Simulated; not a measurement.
Family: H-ended zinc-blende AlN [110] rods of face-fused cages. Gas-phase values, no solvent. Each species was relaxed from one start; no search for lower structures was made at this level. All members: neutral, multiplicity 1. Level: PBE-D3(BJ)/def2-SVP.

```json
[
 {"species": "Al23N23H52 rod of 10 cages", "n (atoms other than H)": "46", "1/n": "0.0217", "HOMO–LUMO gap (eV)": "1.32"},
 {"species": "Al19N19H44 rod of 8 cages", "n (atoms other than H)": "38", "1/n": "0.0263", "HOMO–LUMO gap (eV)": "1.77"},
 {"species": "Al15N15H36 rod of 6 cages", "n (atoms other than H)": "30", "1/n": "0.0333", "HOMO–LUMO gap (eV)": "2.32"},
 {"species": "Al11N11H28 rod of 4 cages", "n (atoms other than H)": "22", "1/n": "0.0455", "HOMO–LUMO gap (eV)": "3.81"},
 {"species": "Al7N7H20 rod of 2 cages", "n (atoms other than H)": "14", "1/n": "0.0714", "HOMO–LUMO gap (eV)": "withheld"}
]
```

**Question.** Fit HOMO–LUMO gap = a + b·x to the 4 complete rows by least squares, with x = 1/n. Give a, b and the rms residual, and predict the withheld value.

**Answer.** Means of the 4 rows: x̄ = 0.0317, ȳ = 2.305 eV. Σ(x − x̄)² = 0.00032216 and Σ(x − x̄)(y − ȳ) = 0.033532, so b = 104.085 and a = ȳ − b·x̄ = -0.994 eV. The rms residual is 0.089 eV. At x = 0.0714 the line gives 6.44 eV, outside the range of the fitted rows. The run for Al7N7H20 rod of 2 cages gave 4.84 eV, so the line is off by 1.60 eV, more than twice the rms residual.

Codes: unnamed code.
